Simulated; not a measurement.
Values are calculated unless marked as measured or tabulated.
Neutral oganesson, 118 electrons, occupied as [Rn] 5f14 6d10 7s2 7p4 7d2 (a chosen configuration; the ground configuration is not known). Code: a radial shooting solver on a logarithmic mesh with Libxc functionals. Model: non-relativistic Kohn-Sham, AM05, spin-unpolarised, spherical densities, point nucleus; relativity is left out, which matters for an element this heavy.

Unscreened Slater integrals over Kohn-Sham orbitals (eV).

| integral | value |
|---|---|
| F0(7d,7d) | 5.2028 |
| F2(7d,7d) | 2.6327 |
| F4(7d,7d) | 1.7067 |
| F0(7d,7p) | 6.4023 |
| F2(7d,7p) | 2.7852 |
| G1(7d,7p) | 2.8716 |
| G3(7d,7p) | 1.7878 |
| F0(7d,7s) | 6.5720 |
| G2(7d,7s) | 1.6360 |
| F0(7d,6d) | 6.9154 |
| F2(7d,6d) | 1.2433 |
| F4(7d,6d) | 0.48296 |
| G0(7d,6d) | 0.18168 |
| G2(7d,6d) | 0.24625 |
| G4(7d,6d) | 0.21211 |
| F0(7p,7p) | 9.2363 |
| F2(7p,7p) | 5.0951 |
| F0(7p,7s) | 9.8573 |
| G1(7p,7s) | 6.6833 |
| F0(7p,6d) | 11.291 |
| F2(7p,6d) | 3.6786 |
| G1(7p,6d) | 1.0136 |
| G3(7p,6d) | 0.97309 |
| F0(7s,7s) | 10.669 |
| F0(7s,6d) | 12.737 |
| G2(7s,6d) | 1.6741 |
| F0(6d,6d) | 19.393 |
| F2(6d,6d) | 10.546 |
| F4(6d,6d) | 7.2260 |

Derived for the open shells (J is the average intra-shell exchange parameter used in DFT+U). 7p: J = F2/5 = 1.019 eV. 7d: Racah B = F2/49 - 5 F4/441 = 0.03438 eV, C = 35 F4/441 = 0.1355 eV, C/B = 3.94, F4/F2 = 0.648, J = (F2 + F4)/14 = 0.3100 eV.

The run behind this took 0.17 s of wall time on one thread of Intel Xeon Platinum 8375C. The host was shared with other jobs, which can slow a run.
